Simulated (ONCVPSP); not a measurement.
californium: ONCV pseudisation with revPBE, scalar-relativistic reference atom.

| Property | Result |
| --- | --- |
| Element | californium (Cf) |
| Generator | ONCVPSP 4.0.1 |
| Type | optimised norm-conserving Vanderbilt (ONCV) |
| Functional | revPBE |
| Relativity | scalar-relativistic |
| Frozen core | [Xe] 4f14 5d10 6s2 |
| Valence charge | 18 |
| Reference configuration | 5f9 6p6 (charge +3) |
| Partial waves | s scattering state at 0.05 Ha: rc 2.20 bohr, ncon 4, nbas 7, qcut 3.6 1/bohr, 1 projector; 6p: rc 2.35 bohr, ncon 3, nbas 7, qcut 5.2 1/bohr, 2 projectors, debl 3.4 Ha; d scattering state at 0.31 Ha: rc 2.50 bohr, ncon 4, nbas 9, qcut 4 1/bohr, 2 projectors, debl 1.3 Ha; 5f: rc 1.55 bohr, ncon 5, nbas 9, qcut 10.5 1/bohr, 2 projectors, debl 0.9 Ha |
| Local potential | polynomial inside 1.25 bohr (lpopt 2, dvloc0 1 Ha) |
| Core correction | Teter function, fcfact 3, rcfact 1.55 |

All-electron outer shells of the reference configuration (revPBE, scalar-relativistic, ld1.x):

| shell | level (eV) | outermost node (bohr) | outermost maximum (bohr) |
| --- | --- | --- | --- |
| 5f | -32.79 | 0.38 | 0.86 |

(1) Does this generation succeed?

Answers

(1) No. ONCVPSP 4.0.1 stopped with "ERROR pspot: first pseudo wave function has node, program will stop": the optimised pseudo-wave of the first projector has a node, so the radial equation cannot be inverted for a potential. It happened in the s channel.

The ONCVPSP run behind this lasted 0.33 s of wall time on one thread (processor not recorded).
